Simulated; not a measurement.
Ionisation ladder of caesium, from Cs I to Cs XXII. Each ion is in the ground configuration listed by NIST, and IE = E(next ion) - E(this ion). All-electron calculation, non-relativistic Kohn-Sham, TPSS, spin-polarised, spherical densities, point nucleus; open shells are filled with parallel spins first (spin-orbit coupling, left out, can overturn this in heavy ions); meta-GGA in the generalised Kohn-Sham scheme; relativity is left out, which matters for an element this heavy. Program: a radial shooting solver on a logarithmic mesh with Libxc functionals.

\begin{tabular}{lrrrrrrr}
species & configuration & E (hartree) & IE, Delta-SCF (eV) & <r> HOMO (bohr) & IE, NIST (eV) & kind & error (eV) \\ \hline
Cs I & [Xe] 6s1 & -7556.2494 & 3.632 & 5.98 & 3.894 & exp. & -0.262 \\
Cs II & [Xe] & -7556.1159 & 23.519 & 2.09 & 23.157 & exp. & +0.361 \\
Cs III & [Kr] 4d10 5s2 5p5 & -7555.2517 & 33.301 & 2.01 & 33.195 & semi-emp. & +0.106 \\
Cs IV & [Kr] 4d10 5s2 5p4 & -7554.0279 & 43.383 & 1.94 & 43 & theory & +0.383 \\
Cs V & [Kr] 4d10 5s2 5p3 & -7552.4336 & 57.632 & 1.87 & 56 & theory & +1.632 \\
Cs VI & [Kr] 4d10 5s2 5p2 & -7550.3156 & 69.141 & 1.82 & 69 & theory & +0.041 \\
Cs VII & [Kr] 4d10 5s2 5p1 & -7547.7747 & 80.728 & 1.77 & 83 & theory & -2.172 \\
Cs VIII & [Kr] 4d10 5s2 & -7544.8080 & 107.00 & 1.60 & 110 & semi-emp. & -3.1 \\
Cs IX & [Kr] 4d10 5s1 & -7540.8757 & 121.71 & 1.57 & 125.6 & semi-emp. & -3.9 \\
Cs X & [Kr] 4d10 & -7536.4028 & 212.07 & 0.809 & 213 & exp. & -1.2 \\
Cs XI & [Kr] 4d9 & -7528.6094 & 237.99 & 0.795 & 233 & theory & +5.0 \\
Cs XII & [Kr] 4d8 & -7519.8634 & 264.55 & 0.781 & 261 & theory & +3.5 \\
Cs XIII & [Kr] 4d7 & -7510.1414 & 291.69 & 0.768 & 289 & theory & +2.7 \\
Cs XIV & [Kr] 4d6 & -7499.4220 & 319.34 & 0.756 & 316 & theory & +3.3 \\
Cs XV & [Kr] 4d5 & -7487.6865 & 355.99 & 0.741 & 352 & theory & +4.0 \\
Cs XVI & [Kr] 4d4 & -7474.6039 & 385.68 & 0.730 & 382 & theory & +3.7 \\
Cs XVII & [Kr] 4d3 & -7460.4303 & 415.92 & 0.720 & 413 & theory & +2.9 \\
Cs XVIII & [Kr] 4d2 & -7445.1457 & 446.64 & 0.709 & 445 & theory & +1.6 \\
Cs XIX & [Kr] 4d1 & -7428.7318 & 477.81 & 0.700 & 476 & theory & +1.8 \\
Cs XX & [Kr] & -7411.1726 & 596.67 & 0.675 & 597 & theory & -0.3 \\
Cs XXI & [Ar] 3d10 4s2 4p5 & -7389.2454 & 628.64 & 0.669 & 629 & theory & -0.4 \\
Cs XXII & [Ar] 3d10 4s2 4p4 & -7366.1433 & 660.19 & 0.663 & 666 & theory & -5.8 \\
\end{tabular}

Reference values: NIST Atomic Spectra Database (exp. = measured, semi-emp. = semi-empirical, theory = theoretical value adopted there). Errors are taken from the NIST values before rounding. The ionisation energy per charge of the ion left behind rises most, in proportion, at Cs II ([Xe]), from 3.632 to 11.759 eV. Against the entries that are not theoretical the mean signed error is -1.9 % and the largest -6.7 %. Relativity is left out here, which matters for elements this heavy. Open shells are spherical and high-spin; term and fine-structure splittings are not resolved.

Run times: 23 timed runs behind this took 0.15 to 0.24 s of wall time each (median 0.18 s), on one thread (processor not recorded).
